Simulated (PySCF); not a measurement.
This PySCF input asks for the NMR shieldings of SMILES C([C@H](C)F)Br, C3H6BrF; the geometry comes from GFN2-xTB.

```python
import basis_set_exchange as bse
import numpy as np
from pyscf import gto, dft
from pyscf.prop import nmr

atoms = """
C    -1.315935   -0.311581   -0.115188
C    -0.077469    0.561201    0.030844
F    -0.003226    1.407063   -1.056782
C     1.187637   -0.281509    0.083804
Br    2.729659    0.735923    0.713719
H    -1.454326   -0.918718    0.774406
H    -1.217751   -0.959747   -0.982929
H    -2.188924    0.321466   -0.251405
H    -0.157194    1.210955    0.912058
H     1.063007   -1.112377    0.775263
H     1.439947   -0.650005   -0.909753
"""
names = dict.fromkeys(["C", "F", "Br", "H"], "pcSseg-1")
basis = {el: gto.basis.parse(bse.get_basis(n, elements=[el], fmt="nwchem")) for el, n in names.items()}
mol = gto.M(atom=atoms, basis=basis, charge=0, verbose=0)
mf = dft.RKS(mol, xc="PBE0")
mf.grids.level = 2
mf.grids.alignment = dft.numint.BLKSIZE   # the property module wants whole blocks of grid points
mf.conv_tol = 1e-9
mf.kernel()

calc = nmr.RKS(mf)   # GIAO
C = mf.mo_coeff
Co = C[:, mf.mo_occ > 0]
resp = mf.gen_response(singlet=True, hermi=2)
def vind(x):   # induced exchange potential for any number of trial vectors
    d = np.einsum("pi,xij,qj->xpq", C, 2 * x.reshape(-1, C.shape[1], Co.shape[1]), Co, optimize=True)
    return np.einsum("xpq,pi,qj->xij", resp(d - d.transpose(0, 2, 1)), C, Co, optimize=True).ravel()
mo1, _ = nmr.rhf.solve_mo1(calc, with_cphf=vind)
sigma = calc.kernel(mo1)
for i, s in enumerate(sigma):   # ppm
    w = np.linalg.eigvalsh((s + s.T) / 2)
    print("%2d %-2s iso %8.1f  s11 %8.1f  s22 %8.1f  s33 %8.1f" % (i, mol.atom_pure_symbol(i), w.mean(), *w))
```

Task: What are the results?

Result: 
```
 0 C  iso    164.0  s11    144.3  s22    160.3  s33    187.3
 1 C  iso     90.8  s11     63.5  s22     83.2  s33    125.7
 2 F  iso    373.3  s11    353.8  s22    378.6  s33    387.4
 3 C  iso    137.1  s11    107.2  s22    141.5  s33    162.5
 4 Br iso   2303.0  s11   1750.0  s22   2126.2  s33   3032.8
 5 H  iso     30.8  s11     26.6  s22     28.9  s33     36.9
 6 H  iso     30.4  s11     26.8  s22     29.0  s33     35.4
 7 H  iso     29.9  s11     25.8  s22     27.4  s33     36.6
 8 H  iso     26.8  s11     24.2  s22     27.4  s33     28.7
 9 H  iso     28.4  s11     20.9  s22     29.1  s33     35.3
10 H  iso     28.1  s11     21.9  s22     27.7  s33     34.5
```

These numbers come from an equivalent density-fitted implementation of the same equations, which agrees with the script to about 0.01 ppm for H and up to a few tenths of a ppm for heavy atoms, so last digits may differ.

Relativistic effects, spin–orbit coupling among them, are left out; they matter for Br and for the light atoms bonded to it.

Size and cost of the density-fitted run: 139 basis functions, 12 s wall time on 1 thread of an Arm Neoverse V1, shared host; peak memory 0.66 GiB.
